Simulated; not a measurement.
Species: Bk I. Configuration: [Rn] 5f9 7s2. Calculated with a radial shooting solver on a logarithmic mesh with Libxc functionals: Dirac Kohn-Sham, BLYP, spin-unpolarised, spherical densities, finite nucleus; open shells fill j = l - 1/2 first; Fermi nuclear charge, rms radius 5.82 fm (estimated from 0.836 A^(1/3) + 0.57 fm).

Normalised radial functions P(r) = r R(r) (large component), r in bohr:

r	6p1/2	6p3/2
0.0006063	0.0095	0.0006
0.0008349	0.0125	0.0010
0.001159	0.0167	0.0019
0.001596	0.0223	0.0033
0.002198	0.0300	0.0058
0.003027	0.0407	0.0102
0.004202	0.0560	0.0178
0.005787	0.0765	0.0298
0.007969	0.1033	0.0484
0.01097	0.1353	0.0753
0.01523	0.1678	0.1105
0.02098	0.1853	0.1452
0.02889	0.1651	0.1622
0.03979	0.0801	0.1316
0.05523	-0.0761	0.0246
0.07606	-0.2262	-0.1303
0.1047	-0.2265	-0.2216
0.1442	0.0175	-0.1038
0.2002	0.3220	0.1913
0.2758	0.2460	0.2967
0.3798	-0.2481	-0.0343
0.523	-0.5153	-0.4306
0.726	-0.0239	-0.2556
0.9998	0.7191	0.3978
1.377	0.9664	0.8504
1.896	0.6772	0.7845
2.632	0.2807	0.4354
3.625	0.0705	0.1553
4.992	0.0094	0.0328
6.874	0.0005	0.0035
9.543	0.0000	0.0001
13.14	0.0000	0.0000

6p1/2: eigenvalue -32.741 eV, 4 radial nodes at r = 0.0477, 0.142, 0.328, 0.733 bohr, <r> = 1.49 bohr, 90 % of the charge inside 2.16 bohr. 6p3/2: eigenvalue -20.696 eV, 4 radial nodes at r = 0.0583, 0.163, 0.371, 0.831 bohr, <r> = 1.77 bohr, 90 % of the charge inside 2.59 bohr.

The run behind this took 0.2 s on one thread (processor not recorded).
